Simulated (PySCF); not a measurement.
Cl₂Sr, charge +1, doublet, at a GFN2-xTB geometry (such geometries of metal compounds can be far from the true shape) (a state made from the parent by changing its charge; the spin is typed, not shown lowest) (core potentials on Sr). Base run: BLYP/def2-SVP (PySCF).

PySCF was given this input:
```python
from pyscf import gto, scf, dft

mol = gto.Mole()
mol.atom = '''
    Sr    0.42538366   -0.91903218    0.19248417
    Cl    0.49296414    1.27448702   -1.17433119
    Cl   -1.44382173    0.77982020    0.74407246
'''
mol.basis = 'def2-svp'
mol.ecp = {'Sr': 'def2-svp'}
mol.charge = 1
mol.spin = 1
mol.verbose = 4
mol.build()

mf = dft.UKS(mol)
mf.xc = 'blyp'
mf.kernel()
mf.analyze()
```

The base run was repeated with changes; each row names its change, and settings that it needs were set with it.

| change | ΔE vs base (eV) | <S^2> | SCF cycles | outcome |
|---|---|---|---|---|
| base | 0.00 | 0.752 | 13 | converged |
| charge = 2; multiplicity = 3 | … | … | 12 | converged |
| charge = 1; multiplicity = 6 | - | - | 32 | not converged |
| charge = 3; multiplicity = 2 | - | - | 25 | not converged |
| charge = 1; multiplicity = 4 | 5.31 | 3.753 | 13 | converged |
| reference = restricted open-shell | 0.02 | 0.750 | 14 | converged |
| charge = 1; multiplicity = 4; reference = restricted open-shell | 5.34 | 3.750 | 20 | converged |
| charge = 0; multiplicity = 1 | … | 0.000 | 12 | converged |
| charge = 2; multiplicity = 1 | 15.06 | 0.000 | 14 | converged |
| charge = 2; multiplicity = 3; reference = restricted open-shell | 15.06 | 2.000 | 15 | converged |

Q: Complete the blanks.

A: 
- charge = 2; multiplicity = 3, ΔE vs base (eV): 15.03
- charge = 2; multiplicity = 3, <S^2>: 2.004
- charge = 0; multiplicity = 1, ΔE vs base (eV): -7.19

Open shells are given as the SCF converged; they aren't shown to be the lowest states, and a large step between rows can be another state.

All states are at the same geometry, so the differences are vertical. Another spin state of an ion may lie lower. Anions depend strongly on diffuse functions, and one that lies above the neutral species isn't bound at this level. A row whose <S^2> is well above S(S+1) is a mixture of spin states.
